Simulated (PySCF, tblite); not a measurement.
Isomers of C2H10OSi3, one GFN2-xTB conformer each. Single-point energies are computed at PBE0/pcSseg-1 (PySCF, gas phase, no added dispersion term), electronic only.

```
                      SMILES  GFN2-xTB relative energy (kJ/mol)
[SiH3]O[C@]1([SiH3])C[SiH2]1                                0.0
  O=CC([SiH3])([SiH3])[SiH3]                               59.5
```

Conformers: `[SiH3:1][O:2][C@:3]1([SiH3:4])[CH2:5][SiH2:6]1` with Si1–O2–C3–Si4 140°.

**Question.** What does PBE0/pcSseg-1 give for the same structures?

**Answer.** 
| SMILES | PBE0/pcSseg-1 E (Eh) | PBE0/pcSseg-1 (kJ/mol) | GFN2-xTB (kJ/mol) | point group |
| --- | --- | --- | --- | --- |
| O=CC([SiH3])([SiH3])[SiH3] | -1025.30737 | 0.0 | 59.5 | – |
| [SiH3]O[C@]1([SiH3])C[SiH2]1 | -1025.28120 | 68.7 | 0.0 | C1 |

GFN2-xTB puts [SiH3]O[C@]1([SiH3])C[SiH2]1 lowest instead. As drawn, the lower has a C=O bond, which the higher lacks; the higher has a three-membered ring and an Si–O bond, which the lower lacks.

**Question.** Which frontier levels, dipoles and rotational constants go with these structures?

**Answer.** 
```csv
SMILES,"HOMO (eV, PBE0/pcSseg-1)",LUMO (eV),dipole (D),"A, B, C (MHz)"
O=CC([SiH3])([SiH3])[SiH3],-7.80,-1.24,2.46,"1813, 1551, 1333"
[SiH3]O[C@]1([SiH3])C[SiH2]1,-6.41,-0.01,1.26,"2158, 1454, 1003"
```

**Question.** What happens when harmonic zero-point energies from GFN2-xTB frequencies are added?

**Answer.** 
| SMILES | ZPE (kJ/mol) | electronic (kJ/mol) | with ZPE (kJ/mol) |
| --- | --- | --- | --- |
| O=CC([SiH3])([SiH3])[SiH3] | 256.3 | 0.0 | 0.0 |
| [SiH3]O[C@]1([SiH3])C[SiH2]1 | 264.3 | 68.7 | 76.7 |

The zero-point energies span 8.0 kJ/mol. The order is unchanged.

Wall times with 16 atoms in the input: PBE0/pcSseg-1 NMR shielding in PySCF (2 runs), 30 to 58 s each. They ran on one thread of Arm Neoverse N1 or Intel Xeon Platinum 8488C. The times give a sense of scale. The hosts were shared with other jobs, which can slow a run.
